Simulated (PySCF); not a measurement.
Screening by computed properties: pick the candidate that meets the target.

Species are written as SMILES; each is one conformer at its optimised geometry, gas phase, non-relativistic unless stated; the electronic structure was computed with PySCF and density fitting.

Dipoles, sizes and rotational constants follow the conformer. The torsions of the flexible species, by atom-mapped SMILES:
- `[CH2:1]=[CH:2][Si@:3]([SiH3:4])([PH2:5])[SiH:6][OH:7]`: C1–C2–Si3–Si4 96°, C2–Si3–Si6–O7 161°, H–P5–Si3–C2 -32°, H–P5–Si3–C2 60°, H–O7–Si6–Si3 -49°
- `[CH3:1][CH:2][C@@H:3]([F:4])[CH2:5][C:6]#[N:7]`: C1–C2–C3–F4 154°, C2–C3–C5–C6 169°
- `[CH2:1]=[N:2][CH:3]/[CH:4]=[CH:5]\[CH2:6][F:7]`: C1–N2–C3–C4 -162°, N2–C3–C4–C5 2°, C4–C5–C6–F7 -173°
- `[H]/[N:1]=[CH:2]/[C@@H:3]1[C@@H:4]([F:5])[C@@:6]12[CH:7][CH2:8]2`: N1–C2–C3–C4 23°

Question: Wanted: isotropic g value below 2.0024 (unrestricted B3LYP/pcH-1, mean-field spin–orbit) and smallest rotational constant below 1.2 GHz (GFN2-xTB), at GFN2-xTB geometries. Which candidate meets both?
A. `C=C[Si@]([SiH3])(P)[SiH]O` [radical]
B. `[H]/N=C/[C@@H]1[C@@H](F)[C@@]12[CH]C2` [radical]
C. `C=N[CH]/C=C\CF` [radical]
D. `C[CH][C@@H](F)CC#N` [radical]

Answer: C. Computed values:
```csv
species,isotropic g value,smallest rotational constant
C=N[CH]/C=C\CF [radical],2.00236,1.181 GHz
C[CH][C@@H](F)CC#N [radical],2.00250,1.241 GHz
[H]/N=C/[C@@H]1[C@@H](F)[C@@]12[CH]C2 [radical],2.00278,1.338 GHz
C=C[Si@]([SiH3])(P)[SiH]O [radical],2.00319,0.751 GHz
```

Timing: 4 timed runs behind this (inputs of 14 to 17 atoms) took 45 s to 2.9 min of wall time each, on one thread of Arm Neoverse V1 or Arm Neoverse V2. The hosts were shared with other jobs.
